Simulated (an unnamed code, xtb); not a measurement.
Species: fluoro(fluorosilyl)silane, sum formula Si2H4F2 (charge 0, singlet). SMILES: F[SiH2][SiH2]F

Atoms: F1, Si2, Si3, F4, H5, H6, H7, H8. Bonds: F1-Si2, Si2-Si3, Si2-H5, Si2-H6, Si3-F4, Si3-H7, Si3-H8.

Optimised bond lengths (Å) and angles (degrees) at several levels: GFN1-xTB with xtb; PBE/def2-TZVP with the unnamed code; PBE0/def2-TZVP with the unnamed code; wB97X-V/def2-TZVP with the unnamed code; MP2/def2-TZVP with the unnamed code.

| coordinate | GFN1-xTB | PBE/def2-TZVP | PBE0/def2-TZVP | wB97X-V/def2-TZVP | MP2/def2-TZVP |
|---|---|---|---|---|---|
| F1-Si2 | 1.596 | 1.627 | (withheld) | 1.612 | 1.611 |
| Si2-Si3 | 2.341 | 2.366 | (withheld) | 2.353 | 2.359 |
| Si2-H5 | 1.461 | 1.496 | (withheld) | 1.483 | 1.477 |
| Si3-F4 | 1.596 | 1.627 | (withheld) | 1.612 | 1.611 |
| F1-Si2-Si3 | 109.9 | 107.7 | (withheld) | 107.6 | 107.9 |
| F1-Si2-H5 | 103.7 | 108.1 | (withheld) | 108.1 | 108.1 |

### Question
Fill in the missing entries.

### Answer

- F1-Si2, PBE0/def2-TZVP: 1.607
- Si2-Si3, PBE0/def2-TZVP: 2.356
- Si2-H5, PBE0/def2-TZVP: 1.485
- Si3-F4, PBE0/def2-TZVP: 1.607
- F1-Si2-Si3, PBE0/def2-TZVP: 107.8
- F1-Si2-H5, PBE0/def2-TZVP: 108.1
